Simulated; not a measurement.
`[NH2][Sn]([Cl])([Cl])[Cl]` + H–F → `[NH2][Sn]([F])([Cl])[Cl]` + HCl at 400 K and 1 bar (ligand exchange at the Sn–Cl bond).

Isolated molecules relaxed with PBE0-D4/def2-TZVP; ΔE leaves out vibrations. CBS: MP2 limit from def2 TZ/QZ plus the TZ coupled-cluster correction, frozen cores. This one scheme is used for every species. Elements past krypton have def2 core potentials. For Sn outer-core shells are correlated without core-valence functions, which leaves a few kJ/mol of doubt a bond. Each species was taken in one conformer, which may not be the lowest.

| species | CCSD(T)/CBS energy (Eh) | H − E (kJ/mol) | S (J/(mol·K)) |
| --- | --- | --- | --- |
| `[NH2][Sn]([Cl])([Cl])[Cl]` | -1649.42005 | 112.3 | 434.1 |
| H–F | -100.39570 | 36.5 | 182.2 |
| `[NH2][Sn]([F])([Cl])[Cl]` | -1289.42050 | 113.4 | 424.6 |
| HCl | -460.38127 | 29.6 | 195.4 |

H − E and S are ideal-gas, rigid-rotor, harmonic terms from PBE0-D4/def2-TZVP, for one conformer and one mirror image of each species. 1 Eh = 2625.50 kJ/mol, R = 8.31446 J/(mol·K).

Problem. By hand: ΔE, ΔH, ΔS and ΔG.

Solution. ΔE = (-1289.42050) + (-460.38127) − (-1649.42005) − (-100.39570) = 0.01398 Eh = 36.7 kJ/mol. Δ(H − E) = 113.4 + 29.6 − 112.3 − 36.5 = -5.8, so ΔH = 30.9 kJ/mol. ΔS = 424.6 + 195.4 − 434.1 − 182.2 = 3.7 J/(mol·K). ΔG = 30.9 − 400 × (3.7)/1000 = 29.4 kJ/mol.

Problem. By hand: the equilibrium constant, and the temperature at which ΔG would vanish if ΔH and ΔS stayed fixed.

Solution. log₁₀ K = −ΔG/(RT ln 10) = -3.8. ΔG = 0 at ΔH/ΔS = 8351 K, far beyond where these terms or the molecules hold.

The number of gas molecules stays the same, so ΔS is small and ΔH decides. A doubt of 5 kJ/mol in ΔE shifts log₁₀ K by 0.7 here. Other conformers and mirror images would add mixing entropy, several J/(mol·K) or more a flexible species. Modes under 60 cm⁻¹, often nearly free rotors, make the harmonic entropy too high. These are equilibria of isolated gas molecules and say nothing of rates. Largest T1 diagnostic: 0.012 (customary marks: 0.02 for closed shells, 0.045 for open ones).

Wall times of runs on species here (2 to 7 atoms): PBE0-D4/def2-TZVP relaxation (4 runs), 0.65 s to 2.3 min each; PBE0-D4/def2-TZVP vibrational analysis (4 runs), 1.2 s to 8.9 min each. They ran on 2 to 4 threads of Arm Neoverse V1 (where recorded). Some hosts were shared, so the times are rough. The program was a development build.
